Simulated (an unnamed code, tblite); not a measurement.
Removing and adding an electron: Mn(bpy)Br2 (C10H8Br2MnN2). The state is a sextet with charge 0. Geometry: PBE-D4/def2-SVP. The unnamed code, gas phase; energy differences of separate SCF runs; the oxidised species is a quintet (the septet lies 0.67 eV higher at PBE0-D4/def2-TZVP); the reduced species is a quintet (the septet lies 0.13 eV higher at PBE0-D4/def2-TZVP).

```csv
atom,x (Å),y (Å),z (Å)
Mn1,1.8667,-1.6843,0.2304
N2,0.5570,-0.4122,1.3966
C3,0.4774,-0.4769,2.7395
C4,-0.5213,0.1823,3.4625
C5,-1.4915,0.9120,2.7554
C6,-1.4269,0.9557,1.3592
C7,-0.3803,0.2834,0.6986
C8,-0.2203,0.2596,-0.7726
C9,-0.8927,1.1372,-1.6452
C10,-0.6676,1.0355,-3.0217
C11,0.2383,0.0728,-3.4973
C12,0.8851,-0.7512,-2.5713
N13,0.6479,-0.6730,-1.2479
H14,1.2378,-1.0993,3.2381
H15,-0.5402,0.1143,4.5593
H16,-2.3025,1.4296,3.2888
H17,-2.1951,1.4901,0.7839
H18,-1.5694,1.9060,-1.2482
H19,-1.1826,1.7131,-3.7187
H20,0.4513,-0.0348,-4.5702
H21,1.6373,-1.4935,-2.8834
Br22,1.3794,-3.7557,1.3220
Br23,4.0119,-1.1107,-0.6577
```

The xTB rows come from tblite. Single mean-field runs in def2-TZVP are fitted with def2-universal-jkfit.

```tsv
level	−HOMO (eV)	vertical IE (eV)	−LUMO (eV)	vertical EA (eV)	HOMO–LUMO gap (eV)	IE − EA (eV)	remarks
GFN1-xTB	–	11.65	–	7.22	–	4.43	–
PBE-D4/def2-TZVP	4.64	7.00	3.73	–	0.91	–	spin-contaminated (⟨S²⟩ 6.16) (+1 quintet)
```

Question: Estimate the rows for GFN2-xTB, r2SCAN-D4/def2-TZVP.

Answer: 
```tsv
level	−HOMO (eV)	vertical IE (eV)	−LUMO (eV)	vertical EA (eV)	HOMO–LUMO gap (eV)	IE − EA (eV)	remarks
GFN2-xTB	–	11.35	–	7.61	–	3.75	–
r2SCAN-D4/def2-TZVP	5.02	7.36	3.70	–	1.31	–	spin-contaminated (⟨S²⟩ 6.27) (+1 quintet)
```

Run but left out: HF/def2-TZVP (sextet: ⟨S²⟩ 9.42, where a pure state has 8.75); PBE0-D4/def2-TZVP, BHLYP-D4/def2-TZVP, CAM-B3LYP-D4/def2-TZVP (charge +1 quintet: ⟨S²⟩ 6.37 to 6.63, where a pure state has 6.00); PBE-D4/def2-TZVP, r2SCAN-D4/def2-TZVP, PBE0-D4/def2-TZVP, BHLYP-D4/def2-TZVP, CAM-B3LYP-D4/def2-TZVP (charge -1 quintet: ⟨S²⟩ 6.75 to 6.99, where a pure state has 6.00).   HOMO and LUMO are the levels of the spin that leaves or enters (xTB has no such levels and no spin-polarisation term). Other spin states of the ions may lie lower, which would lower the ionisation energy or raise the affinity. Raw xTB energy differences between charge states are shifted by several eV; the methods need an empirical correction for them.

Wall time of the runs with 23 atoms in the input: PBE-D4/def2-TZVP single point in the unnamed code (2 runs), 7 to 8.5 s each on one NVIDIA H100 GPU, with 2 threads; r2SCAN-D4/def2-TZVP single point in the unnamed code (2 runs), 10 s each on one NVIDIA H100 GPU, with 2 threads. They ran on 2 threads of AMD EPYC 7R13, plus one NVIDIA H100 GPU. The times give a sense of scale, and aren't a controlled comparison. The hosts and some GPUs were shared, so the times are rough. The unnamed code was a development build.
